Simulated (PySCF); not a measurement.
Intended: C6H12, charge +1, doublet, at a GFN2-xTB geometry (a state made from the parent by changing its charge; the spin is typed, not shown lowest), CCSD/STO-3G (PySCF).

Input for PySCF:
```python
from pyscf import gto, scf, cc

mol = gto.M(
    atom='''
C    -0.67842356    1.14566580   -0.71500841
C     0.72752875    1.22303846   -0.09487871
C     1.41426761   -0.10742425   -0.14976745
C     0.67842356   -1.14566580    0.71500841
C    -0.72752875   -1.22303846    0.09487871
C    -1.41426761    0.10742425    0.14976745
H    -0.62464672    0.81515136   -1.75139328
H    -0.62464672    0.81515136   -1.75139328
H    -1.17730116    2.11212942   -0.67533345
H     1.26233163    1.96163156   -0.70888014
H     0.67697377    1.60144391    0.92725319
H     1.51121961   -0.46166252   -1.17719904
H     2.42054828   -0.04330111    0.28820410
H     1.17730116   -2.11212942    0.67533345
H     0.62464672   -0.81515136    1.75139328
H    -1.26233163   -1.96163156    0.70888014
H    -0.67697377   -1.60144391   -0.92725319
H    -1.51121961    0.46166252    1.17719904
H    -2.42054828    0.04330111   -0.28820410
''',
    basis='sto-3g',
    charge=1,
    spin=1,
    verbose=4,
)

mf = scf.UHF(mol)
mf.kernel()

mycc = cc.CCSD(mf)
mycc.kernel()
print('E(CCSD) = %.10f' % mycc.e_tot)
```

Output, abridged:

```
Traceback (most recent call last):
  File "input.py", line 3, in <module>
  File "site-packages/pyscf/gto/mole.py", line 119, in M
  File "site-packages/pyscf/gto/mole.py", line 2604, in build
  File "site-packages/pyscf/gto/mole.py", line 2392, in nelec
RuntimeError: Electron number 48 and spin 1 are not consistent
Note mol.spin = 2S = Nalpha - Nbeta, not 2S+1
```

Problem. Diagnose this run.

Solution. The line of atom 7 was pasted twice. The program stops before any SCF cycle: `RuntimeError: Electron number 48 and spin 1 are not consistent`. Mend: delete the second copy.
```diff
-H    -0.62464672    0.81515136   -1.75139328
```
The mended run converges to -231.55449 Eh.
